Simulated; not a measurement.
The numbers below are computed, except where a source is named.
Isoelectronic series with 29 electrons, all held in the configuration [Ar] 3d10 4s1, which need not be the ground one along the series. Code: a radial shooting solver on a logarithmic mesh with Libxc functionals. Model: scalar-relativistic Kohn-Sham, SCAN, spin-unpolarised, spherical densities, finite nucleus; meta-GGA in the generalised Kohn-Sham scheme; Fermi nuclear charge, rms radius of each element as measured or else 0.836 A^(1/3) + 0.57 fm. Total energies (hartree) and mean radii <r> (bohr):

ion,E (hartree),4s,3d,3p,3s
Er39+,-12139.7203,0.4425,0.1978,0.2192,0.2210
Ta44+,-14290.8538,0.3990,0.1801,0.1999,0.2008
Pt49+,-16651.7354,0.3625,0.1652,0.1834,0.1834
Bi54+,-19234.7073,0.3312,0.1525,0.1692,0.1682
Ra59+,-22054.3345,0.3040,0.1416,0.1568,0.1547
Np64+,-25129.4294,0.2801,0.1321,0.1460,0.1426
Cf69+,-28481.3263,0.2587,0.1237,0.1363,0.1318
Lr74+,-32137.5808,0.2395,0.1162,0.1276,0.1218
Hs79+,-36134.1882,0.2220,0.1096,0.1199,0.1126

Time and hardware: 9 timed runs behind this needed 0.06 to 0.21 s of wall time each (median 0.09 s), on one thread (processor not recorded).
